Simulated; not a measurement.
Results of a calculation; reference values are marked as such.
Question: Ac2+, configuration [Rn] 7s1. Level of theory: Dirac Kohn-Sham, PBE, spin-unpolarised, spherical densities, finite nucleus; Fermi nuclear charge, rms radius 5.6697 fm (a radial shooting solver on a logarithmic mesh with Libxc functionals).

Spin-orbit splittings of the eigenvalues, e(l+1/2) - e(l-1/2), with zeta = 2 splitting/(2l+1) and mean radii in bohr:

| shell | occ. | splitting (eV) | zeta (eV) | <r> j=l-1/2 | <r> j=l+1/2 |
|---|---|---|---|---|---|
| 2p | 6 | ? | ? | 0.04833 | 0.05815 |
| 3p | 6 | 741.9 | 494.6 | 0.1455 | 0.1632 |
| 3d | 10 | 153.1 | 61.24 | 0.1410 | 0.1463 |
| 4p | 6 | 190.0 | 126.7 | 0.3365 | 0.3724 |
| 4d | 10 | 35.24 | 14.10 | 0.3710 | 0.3819 |
| 4f | 14 | 8.876 | 2.536 | 0.3761 | 0.3817 |
| 5p | 6 | 42.62 | 28.41 | 0.7480 | 0.8279 |
| 5d | 10 | 6.175 | 2.470 | 0.9446 | 0.9741 |
| 6p | 6 | 6.907 | 4.605 | 1.790 | 2.007 |

Estimate the 2p splitting.

Answer: 3249 eV (zeta = 2166 eV).

Timing: the calculation behind this took 0.16 s (wall time) on one thread (processor not recorded).
